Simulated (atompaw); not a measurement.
## LDA (PW92) PAW (atompaw) dataset for Am (Z = 95), scalar-relativistic all-electron reference.

atompaw 4.2.0.5 input, output lines left out:

```
Am 95
LDA-PW scalarrelativistic loggrid 2001 logderivrange -4 5 226
7 7 6 5 0 0
7 0 1
7 1 0
6 2 0
5 3 7
0 0 0
c
c
c
c
c
c
v
c
c
c
c
v
v
c
c
c
v
c
v
3
3.00 2.80 2.95 1.90
y
-0.35
n
n
y
4.7
n
y
-0.3
n
custom rrkj gramschmidtortho sinc
bessel
3.00
3.00
1.85
3.00
3.00
2.55
3.00
3.00
```

Poles of the logarithmic derivatives, all-electron (AE) and pseudo (PS). s: poles at 1.8 (AE) and 1.9 (PS) Ry. p: poles at -2.0, 3.6 (AE) and -2.0, 4.1 (PS) Ry. d: poles at 0.5 (AE) and 0.5 (PS) Ry. f: poles at -0.6, 3.5 (AE) and -0.6, 4.1 (PS) Ry. Test radius 3.01 bohr.

- Cutoffs needed: 21 Ry and 30 Ry (the cutoffs (Ry, on a coarse ladder) from which the occupation-weighted sum of valence levels, in a spherical-Bessel basis at the reference potential, stays within 10 and 1 mRy of its value at 400 Ry)
- Ghost test: no extra level below or beside the all-electron valence levels (s, p, d, f tested) (spherical-Bessel basis up to 400 Ry, 20 bohr box)
- Lowest eigenvalue of the overlap operator: 0.03 (p channel)
- Overlap eigenvalues printed by atompaw (projector basis): 0.0417, 0.0449, 0.167, 1.24, 3.85, 4.24, 4.92, 34.4
- Share of each valence orbital outside the PAW sphere: 7s 70 %, 6p 3 %, 7p 92 %, 6d 44 %, 5f 3 %

Timing: the atompaw run behind this took 16 s of wall time on one thread (processor not recorded).
